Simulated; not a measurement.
Species: Cs3+. Configuration: [Kr] 4d10 5s2 5p3.5 4f0.5 (fractional occupations, a model configuration).

Calculated with a radial shooting solver on a logarithmic mesh with Libxc functionals: Dirac Kohn-Sham, B86b exchange with PBE correlation, spin-unpolarised, spherical densities, finite nucleus; open shells fill j = l - 1/2 first; Fermi nuclear charge, rms radius 4.8041 fm.

Energy parts (eV):
| part | energy |
|---|---|
| total | -211927.40 |
| kinetic | 225677.21 |
| electron-nucleus | -513857.07 |
| Hartree | 81494.38 |
| exchange-correlation | -5241.92 |

Orbitals (lengths in bohr, moments of r in powers of bohr):
\begin{tabular}{lrrr}
orbital & occ. & eigenvalue (eV) & <r> \\ \hline
1s1/2 & 2 & -35801.79 & 0.02611 \\
2s1/2 & 2 & -5638.055 & 0.1117 \\
2p1/2 & 2 & -5306.000 & 0.09402 \\
2p3/2 & 4 & -4953.628 & 0.09991 \\
3s1/2 & 2 & -1194.472 & 0.2986 \\
3p1/2 & 2 & -1055.722 & 0.2886 \\
3p3/2 & 4 & -988.1777 & 0.3004 \\
3d3/2 & 4 & -744.3744 & 0.2713 \\
3d5/2 & 6 & -730.0328 & 0.2750 \\
4s1/2 & 2 & -248.1015 & 0.6949 \\
4p1/2 & 2 & -198.3150 & 0.7208 \\
4p3/2 & 4 & -184.5585 & 0.7483 \\
4d3/2 & 4 & -103.6019 & 0.8302 \\
4d5/2 & 6 & -101.3183 & 0.8405 \\
4f5/2 & 0.5 & -17.7514 & 1.625 \\
4f7/2 & 0 & -17.6262 & 1.641 \\
5s1/2 & 2 & -53.4143 & 1.681 \\
5p1/2 & 2 & -40.4693 & 1.881 \\
5p3/2 & 1.5 & -38.5188 & 1.951 \\
5d3/2 & 0 & -21.2404 & 2.630 \\
5d5/2 & 0 & -21.0254 & 2.655 \\
6s1/2 & 0 & -18.9136 & 3.675 \\
\end{tabular}

The highest occupied level is 4f5/2 at -17.751 eV. The configuration is held as typed, so some empty levels lie below it. Summed over all electrons, <r^2> = 37.22 bohr^2, which gives a Langevin (diamagnetic) susceptibility term of -29.5 x 10^-6 cm^3/mol.

Run time: the calculation behind this took 0.16 s (wall time) on one thread (processor not recorded).
